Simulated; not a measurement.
Species: H₂SO, charge 0, triplet.
wB97X-D3(BJ)/def2-SVP geometry:
```xyz
4

S      0.7587     0.1030     0.4091
H     -1.4369    -0.9874    -0.7856
H      0.3180    -0.4866     1.5428
O     -1.3776    -0.0219    -0.9129
```
Charge 0, spin multiplicity 3.

Hartree-Fock and MP2 correlation energies in hartree. UHF or UKS for unpaired electrons; spin-orbit terms are left out. Cores are frozen in correlated methods. No relativity.

```tsv
basis	X	E(HF)	E(corr, MP2)
cc-pV(T+d)Z	3	-473.51362	-0.36157
cc-pV(Q+d)Z	4	-473.52393	-0.39441
cc-pV(5+d)Z	5	-473.52644	withheld
```

Problem. Fit E(corr) = E∞ + A/X³ to X = 3 and 4, predict X = 5, and compare with the run.

Solution. A = (-0.36157 - (-0.39441))/(1/27 - 1/64) = 1.5337; E∞ = -0.39441 - A/64 = -0.41837; at X = 5, E∞ + A/125 = -0.40610. The run gave -0.40818, 2.08 mEh below the prediction. The same form on X = 4 and 5 gives E∞ = -0.42263, 4.25 mEh below the first estimate.
